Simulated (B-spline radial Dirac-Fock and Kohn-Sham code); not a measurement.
# How the levels of lawrencium move as electrons are removed

Model: Dirac-Fock (average of configuration) total-energy differences with a finite nucleus, the Breit interaction including its frequency dependence, and self-energy and vacuum-polarisation corrections. Program: a radial atomic solver. Each ion is free and in its tabulated ground configuration. No correlation.

Reference: Lr²⁸⁺, [Xe] 4f14 5d7, with L1 30896.7 eV, M1 8735.4 eV, M2 8282.8 eV, N1 2964.6 eV, N6 1455.7 eV, Kα1 (K-L3) 130598.3 eV, Kβ1 (K-M3) 147091.6 eV, Lα1 (L3-M5) 17482.9 eV. Shifts from it, in eV (a dash: the subshell is empty, belongs to an open shell averaged over j, or its hole state is left out as unreliable):

```csv
ion,configuration,L1,M1,M2,N1,N6,Kα1,Kβ1,Lα1
Lr²⁹⁺,[Xe] 4f14 5d6,+48.5,+46.5,+46.7,+44.0,+43.7,+0.19,+2.31,+1.88
Lr³⁰⁺,[Xe] 4f14 5d5,+97.7,+93.8,+94.1,+88.5,+87.9,+0.39,+4.73,+3.85
Lr³¹⁺,[Xe] 4f14 5d4,?,?,?,?,?,?,?,?
Lr³²⁺,[Xe] 4f14 5d3,+198.4,+190.2,+190.9,+179.3,+178.0,+0.86,+9.92,+8.05
Lr³³⁺,[Xe] 4f14 5d2,+249.9,+239.4,+240.4,+225.5,+223.9,+1.13,+12.69,+10.28
Lr³⁴⁺,[Xe] 4f14 5d1,+302.1,+289.3,+290.5,+272.2,+270.3,+1.41,+15.58,+12.60
Lr³⁵⁺,[Xe] 4f14,+355.1,+339.8,+341.2,+319.5,+317.2,+1.72,+18.59,+15.01
Lr³⁶⁺,[Kr] 4d10 4f14 5s2 5p5,+412.1,+393.5,+395.1,+369.6,+367.3,+5.63,+25.91,+17.89
```

Question: Give the missing shifts for Lr³¹⁺.

Answer: L1 +147.7, M1 +141.6, M2 +142.2, N1 +133.6, N6 +132.7, Kα1 +0.62, Kβ1 +7.26, Lα1 +5.91 (eV).

Over this range L1 (2s) moves by +412.1 eV and Kα1 by +5.6 eV: a line is a difference of two levels that shift in the same direction.

Values without a named source are computed, but for edge energies of neutral atoms, which are taken from tables.
